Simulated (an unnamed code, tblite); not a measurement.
Series ZnX2: vertical triplet (eV) at several levels, gas phase, relaxed structures; the unnamed code, xTB through tblite. Core potentials for I in the def2 sets, no spin–orbit coupling. xTB has no spin-polarisation term. A dash marks a value that wasn't run or was left out as unsound. The structures are stationary points that may keep the symmetry of their start. Remarks come from the PBE and PBE0 runs and from stability tests at other levels; not every state was tested. HOMO above LUMO (over both spins in singlets and doublets, within one spin in higher multiplets; at PBE or PBE0), or a gap under 0.15 eV within one spin, warns that the state may not be the lowest or that an electron is smeared out.

| species | state | geometry | GFN1-xTB | GFN2-xTB | PBE-D4/def2-TZVP | r2SCAN-D4/def2-TZVP | PBE0-D4/def2-TZVP | remarks |
| --- | --- | --- | --- | --- | --- | --- | --- | --- |
| ZnCl2 | singlet | PBE-D4/def2-TZVP | 5.54 | 5.06 | 5.13 | 5.43 | 5.71 | gap within one spin near zero at PBE or PBE0 (triplet) |
| ZnI2 | singlet | r2SCAN-D4/def2-TZVP | 5.22 | 5.94 | 4.02 | 4.30 | 4.50 | gap within one spin near zero at PBE or PBE0 (triplet) |
| ZnF2 | singlet | PBE-D4/def2-TZVP | 4.34 | 4.93 | 5.63 | 5.85 | 6.32 | – |
| Zn(CN)2 (ZnC2N2) | singlet | PBE0-D4/def2-SVP | 4.72 | 4.23 | 5.49 | 5.46 | 5.60 | – |
| Zn(CCH)2 (C4H2Zn) | singlet | r2SCAN-D4/def2-SVP | 5.60 | 5.74 | 4.60 | 4.54 | 4.72 | – |
| Zn(NH2)2 (ZnN2H4) | singlet | PBE-D4/def2-TZVP | 4.29 | 4.56 | – | – | 4.79 | gap within one spin near zero at PBE or PBE0 (triplet), HOMO above LUMO (triplet) |
| Zn(SiH3)2 (ZnSi2H6) | singlet | PBE-D4/def2-SVP | 2.52 | 3.50 | 3.52 | 3.52 | 3.69 | – |
| ZnMe2 (C2H6Zn) | singlet | r2SCAN-D4/def2-TZVP | 5.28 | 5.81 | 5.45 | 5.45 | 5.65 | gap within one spin near zero at PBE or PBE0 (triplet) |

(1) Estimate the rows for ZnBr2 (singlet, PBE0-D4/def2-TZVP geometry); ZnH2 (singlet, r2SCAN-D4/def2-TZVP geometry); Zn(OH)2 (ZnO2H2) (singlet, r2SCAN-D4/def2-TZVP geometry).

(1) 
```csv
species,state,geometry,GFN1-xTB,GFN2-xTB,PBE-D4/def2-TZVP,r2SCAN-D4/def2-TZVP,PBE0-D4/def2-TZVP,remarks
ZnBr2,singlet,PBE0-D4/def2-TZVP,5.04,6.01,4.65,4.96,5.18,gap within one spin near zero at PBE or PBE0 (triplet)
ZnH2,singlet,r2SCAN-D4/def2-TZVP,–,–,5.41,5.49,5.59,–
Zn(OH)2 (ZnO2H2),singlet,r2SCAN-D4/def2-TZVP,5.63,5.05,–,5.04,5.39,"gap within one spin near zero at PBE or PBE0 (triplet), HOMO above LUMO (triplet)"
```

Over the 8 species that have every level, the mean is 4.78 at GFN1-xTB, 5.15 at GFN2-xTB, 4.81 at PBE-D4/def2-TZVP, 4.94 at r2SCAN-D4/def2-TZVP, 5.17 at PBE0-D4/def2-TZVP.

Run times on various Arm Neoverse and Intel Xeon processors: PBE-D4/def2-SVP relaxation in the unnamed code (9 atoms), 3.5 s on 4 threads; PBE0-D4/def2-SVP relaxation in the unnamed code (5 atoms), 5.5 s on 4 threads; r2SCAN-D4/def2-TZVP relaxation in the unnamed code (4 runs, 3 to 9 atoms), 2 to 33 s each on 4 threads; PBE0-D4/def2-TZVP relaxation in the unnamed code (3 atoms), 6.5 s on 4 threads; r2SCAN-D4/def2-SVP relaxation in the unnamed code (7 atoms), 7 s on 4 threads. The hosts were shared with other jobs. The unnamed code was a development build.
